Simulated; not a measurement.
Charge is removed step by step from the 3p down level of Bk77+, starting from [Ne] 3s2 3p(up 3, down 3) 3d2. All-electron calculation, scalar-relativistic Kohn-Sham, LDA (Slater exchange, Perdew-Wang correlation), spin-polarised, spherical densities, finite nucleus; open shells are filled with parallel spins first (spin-orbit coupling, left out, can overturn this in heavy ions); Fermi nuclear charge, rms radius 5.82 fm (estimated from 0.836 A^(1/3) + 0.57 fm). Program: a radial shooting solver on a logarithmic mesh with Libxc functionals.

removed (e)  E - E(0) (eV)  eigenvalue (eV)  E minus straight line (eV)
0                    0.000         -10916.4                       0.000
0.125               1364.7         -10937.5                      -9.243
0.25                2732.1         -10958.6                     -15.841
0.375               4102.2         -10979.7                     -19.796
0.5                 5474.9         -11000.7                     -21.111
0.625               6850.2         -11021.8                     -19.786
0.75                8228.1         -11042.8                     -15.825
0.875               9608.7         -11063.9                      -9.229
1                  10991.9         -11084.9                       0.000

Removing the whole electron costs 10991.9 eV by Delta-SCF, against 10916.4 eV from minus the eigenvalue at the starting occupation. Slater's transition state (half an electron removed) gives 11000.7 eV. Integrating minus the eigenvalue over the occupation (Janak's theorem) gives 11000.7 eV. In this scalar-relativistic scheme the density is built from large components alone, so the theorem holds only approximately. The mean slope of the eigenvalue, de/dn, is 168 eV per electron.

Time and hardware: 9 timed runs behind this took 0.12 s of wall time each, on one thread (processor not recorded).
